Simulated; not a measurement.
U, 92 electrons, occupied as [Rn] 5f3 6d1 7s2. Method: Dirac Kohn-Sham, PBE, spin-unpolarised, spherical densities, point nucleus; open shells fill j = l - 1/2 first; computed with a radial shooting solver on a logarithmic mesh with Libxc functionals.

Spin-orbit splittings of the eigenvalues, e(l+1/2) - e(l-1/2), with zeta = 2 splitting/(2l+1) and mean radii in bohr:

shell,occ.,splitting (eV),zeta (eV),<r> j=l-1/2,<r> j=l+1/2
2p,6,3830,2553,0.04576,0.05599
3p,6,882.5,588.3,0.1382,0.1566
3d,10,178.9,71.57,0.1351,0.1405
4p,6,230.0,153.4,0.3183,0.3548
4d,10,42.28,16.91,0.3517,0.3626
4f,14,11.01,3.146,0.3521,0.3575
5p,6,54.33,36.22,0.6951,0.7742
5d,10,8.047,3.219,0.8685,0.8967
5f,3,0.8190,0.2340,1.490,1.550
6p,6,8.820,5.880,1.654,1.897
6d,1,0.4787,0.1915,3.194,3.430

Timing: the run behind this needed 0.25 s of wall time on one thread (processor not recorded).
